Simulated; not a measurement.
**CH5BF3N: structure from calculated spectroscopic constants**

These gas-phase data were calculated for one isomer of CH5BF3N at PBE0-D4/def2-SVP (harmonic, unscaled wavenumbers; equilibrium rotational constants with average atomic masses):

- rotational constants: 6.504, 1.902, 1.716 GHz
- all wavenumbers above 1500 cm⁻¹: 3587, 3509, 3200, 3121, 2525, 1627, 1515

Candidates:

(1) `[NH3+]C[B-](F)(F)F`, a singlet
(2) `C[NH2+][B-](F)(F)F`, a singlet
(3) `FC[NH2+][BH-](F)F`, a singlet

Assign the data to one candidate and say why.

Candidate (3). The band at 2525 cm⁻¹ lies where the B–H stretch is expected; (1), (2) have no mode between 2350 and 2900 cm⁻¹.

The same quantities for all candidates:

|  | rotational constants (GHz) | wavenumbers above 1500 cm⁻¹ | E above the lowest, PBE0-D4/def2-SVP (kcal/mol) |
| --- | --- | --- | --- |
| (1) | 4.852, 2.699, 2.679 | 3550, 3448, 3382, 3198, 3115, 1648, 1558 | 30.8 |
| (2) | 4.693, 2.66, 2.639 | 3589, 3515, 3215, 3195, 3086, 1614 | 0.0 |
| (3) | 6.504, 1.902, 1.716 | 3587, 3509, 3200, 3121, 2525, 1627, 1515 | 54.2 |

Harmonic stretches to hydrogen usually lie a few per cent above observed fundamentals. Each candidate is one conformer. Programs: an electronic-structure code.

Cost: 6 timed runs behind this (inputs of 11 atoms) took 16 s to 2.3 min of wall time each (median 77 s), on 2 threads of Arm Neoverse V1. Launch command: `dft run input.yaml --threads 2 --pin off --max-ram 5220MiB --events-out events.jsonl --progress --plain --runs-dir runs`. The hosts were shared, so the times are rough. The program was a development build.
